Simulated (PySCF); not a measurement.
# Assignment exercise: C7H14

Mapped SMILES: `[CH2:1]=[C:2]([CH3:3])[CH2:4][CH:5]([CH3:6])[CH3:7]` (H(Xn): hydrogen on atom n). Ha(C1) is cis to C3; Hb(C1) is trans to C3.

Computed data (PySCF): NMR shieldings at PBE0/pcSseg-1/GIAO, geometry: GFN2-xTB. Relativity neglected, no solvent model, single conformer, rapidly exchanging positions averaged.

References, each an isolated molecule treated in the same way: TMS for $^{13}$C and $^{1}$H.

**Question.** Assign these signals to the numbered atoms. $^{13}$C{$^{1}$H} NMR (computed): δ 154.0 (C), 118.7 (CH2), 52.7 (CH2), 29.2 (CH), 24.6 (CH3), 24.2 (CH3).

**Answer.** 
| δ (ppm) | atoms | environment | reason |
| --- | --- | --- | --- |
| 154.0 | C2 | fully substituted alkene carbon | the olefinic region |
| 118.7 | C1 | terminal =CH2 carbon | as expected for a trigonal carbon in a double bond |
| 52.7 | C4 | allylic sp3 CH2 | saturated and bonded to C and H only |
| 29.2 | C5 | sp3 CH | saturated and bonded to C and H only |
| 24.6 | C3 | allylic methyl carbon | a saturated carbon with 1 carbon neighbour and no heteroatom attached |
| 24.2 | C6/C7 | methyl carbon | a saturated carbon with 1 carbon neighbour and no heteroatom attached |

C3 and C6/C7 lie closer than the usual error of such a calculation, so a measured spectrum could show them in the other order.

**Question.** Assign these signals to the numbered atoms. $^{1}$H NMR (500 MHz, computed): δ 5.10 (m, 1H), 5.02 (m, 1H), 1.91 (d, 2H), 1.80 (s, 3H), 1.57 (m, 1H), 0.92 (d, 6H).

**Answer.** 
5.10 → Ha(C1), hydrogen on a terminal =CH2 carbon: a vinylic proton, deshielded by the sp2 carbon and the C=C anisotropy
5.02 → Hb(C1), hydrogen on a terminal =CH2 carbon
1.91 → H(C4), hydrogen on an allylic sp3 CH2: allylic position
1.80 → H(C3), hydrogen on an allylic methyl carbon: allylic position
1.57 → H(C5), hydrogen on an sp3 CH
0.92 → H(C6)/H(C7), hydrogen on a methyl carbon: far from electronegative atoms and π systems

Ha(C1) and Hb(C1); H(C4) and H(C3) lie closer than the usual error of such a calculation, so a measured spectrum could show them in the other order.

Shifts are as computed. Against solution values, carbons near 30 ppm lie about +3 ppm off and those near 130 ppm about +5 ppm. Of 1211 compounds with measured shifts, 218 miss one by over three times the rms of a fit or turn the order of signals round; such compounds aren't used in these exercises. No couplings were computed; multiplicities are counted from neighbouring protons, with m where these are inequivalent, close in shift, in a saturated or five-membered ring or joined by F or P, and br s for small geminal =CH2 splittings.

Run time: the PBE0/pcSseg-1 NMR shielding run behind this (21 atoms in its input) took 53 s (wall time) on one thread of Intel Xeon Platinum 8259CL, with a peak memory of 0.93 GiB. The host was shared with other jobs.
